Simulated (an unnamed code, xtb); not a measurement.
One start, two levels: H6O2Si3 (intended: SMILES O1[SiH2]O[SiH2][SiH2]1), positions of O3 and Si5 exchanged.

```xyz
11

O      0.1998    -0.8191     1.4524
Si    -1.0243     0.3709     1.1672
O      0.8998    -1.0917    -0.0863
Si     0.3575     0.7510    -1.1477
Si    -0.5116     1.5984     0.0600
H     -1.3806     1.0025     2.4459
H     -2.2268    -0.2895     0.6351
H     -0.5154     0.4571    -2.2938
H      1.5566     1.5062    -1.5388
H      0.2855    -2.2643    -0.7263
H      2.3593    -1.2215     0.0323
```
Charge 0, spin multiplicity 1.

With GFN2-xTB as run in xtb 6.7.1 the first stationary point (minimum) lies 3170.3 kJ/mol below the start; it rearranges (lost O1–Si5, Si2–O3, Si5–H10, Si5–H11; formed O1–H10, Si2–Si5, O3–H11), SMILES O[SiH2][Si][SiH2]O; point group C1.

Q: What does PBE0/def2-TZVP, restricted as run in the unnamed code give from the same start?

A: A different structure: the first stationary point (minimum) lies 1849.5 kJ/mol below the start; it rearranges (lost O1–Si5, Si2–O3, Si5–H10, Si5–H11; formed O1–H10, Si2–Si5, O3–H11, Si5–H7); point group C1.
Bonds (Å): O1–Si2 1.622, O1–H10 0.978, Si2–Si5 2.211, Si2–H6 1.486, Si2–H7 1.787, O3–Si4 1.688, O3–H11 0.960, Si4–Si5 2.367, Si4–H8 1.493, Si4–H9 1.494, Si5–H7 1.661; angles (°): Si2–O1–H10 111.7, O1–Si2–Si5 132.9, O1–Si2–H6 104.5, O1–Si2–H7 117.6, Si5–Si2–H6 121.4, Si5–Si2–H7 47.7, H6–Si2–H7 100.7, Si4–O3–H11 116.4, O3–Si4–Si5 117.0, O3–Si4–H8 107.5, O3–Si4–H9 107.3, Si5–Si4–H8 111.4, Si5–Si4–H9 106.8, H8–Si4–H9 106.3 (the first ones only). PBE0: Another start of this set ends 325.1 kJ/mol lower at this level (the intended structure, SMILES O1[SiH2]O[SiH2][SiH2]1; C2v). Lost and formed bonds are counted against the intended structure, not the start geometry. Bonds are judged by distance (1.2 times the sum of covalent radii, 1.32 for bridging hydrogen, 1.5 where pieces are held stiffly; atoms across a flat four-ring of two O, N, S or halogen bridges, and doubly bridged s-block atoms, are not joined).
